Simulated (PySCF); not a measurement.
**Tb(Cp)(CH3)2 at several levels of theory**

Computed with PySCF 2.14.0 (density fitting, no spin-orbit coupling) at the geometry relaxed with PBE0:

```xyz
19
Tb(Cp)(CH3)2 (singlet in the valence; each metal's 4f electrons, 8 of them, lie in its core potential, out of spins and levels)
Tb    0.0000   -0.0023   -0.5679
C     0.0000    1.2033    1.8425
C    -1.1490    0.3709    1.8610
C    -0.7108   -0.9723    1.8585
C     0.7108   -0.9723    1.8585
C     1.1490    0.3709    1.8610
H     0.0000    2.2946    1.8790
H    -2.1865    0.7061    1.8755
H    -1.3537   -1.8536    1.8915
H     1.3537   -1.8536    1.8915
H     2.1865    0.7061    1.8755
C     2.0001    0.0008   -1.9103
H     2.0376    0.8865   -2.5786
H     2.9700   -0.0155   -1.3789
H     2.0189   -0.8708   -2.5978
C    -2.0001    0.0008   -1.9103
H    -2.0189   -0.8708   -2.5978
H    -2.9700   -0.0155   -1.3789
H    -2.0376    0.8865   -2.5786
```

| level | basis | state | HOMO (eV) | gap (eV) | charge on Tb1 (e) | population of f-type functions on Tb1 (polarisation alone where 4f lies in the core) | dipole about the centre of mass (D) | largest force component (eV/Å) |
| --- | --- | --- | --- | --- | --- | --- | --- | --- |
| PBE0 | Tb lcecp-1-SVP with ECP54, C def2-SVP, H def2-SVP | singlet | -5.91 | 4.30 | 1.12 | 0.03 | 1.05 | 0.02 |
| TPSS | the same | singlet | -4.76 | 2.60 | 1.04 | 0.03 | 1.13 | 0.38 |
| TPSSh | the same | singlet | -5.24 | 3.37 | 1.11 | 0.03 | 1.16 | 0.26 |

In the lcecp rows the 4f levels are missing from HOMO and gap, and the state counts the valence alone.

Charges are Mulliken's, which hang on the basis. The relaxation used the grid (50, 194), these runs (75, 302) or, all-electron (x2c bases, spin-free X2C Hamiltonian), (99, 590).

Question: What does PBE0 with Tb lcecp-1-TZVP with ECP54, C def2-TZVP, H def2-TZVP give here?

Answer: state singlet, HOMO (eV) -5.96, gap (eV) 4.30, charge on Tb1 (e) 1.50, population of f-type functions on Tb1 (polarisation alone where 4f lies in the core) 0.04, dipole about the centre of mass (D) 1.36, largest force component (eV/Å) 0.34. Time: 52 s on 4 threads of Arm Neoverse V2, with other jobs on the host, from free ions and atoms.

In the first row's basis the gap widens with exact exchange: 2.6 eV for TPSS (none); 3.4 to 4.3 eV for TPSSh, PBE0 (a fixed share).

No frequency check is given that shows the relaxed geometry to be a minimum. An lcecp potential fixes the number of 4f electrons, so in runs with it no electron can move into or out of that shell.
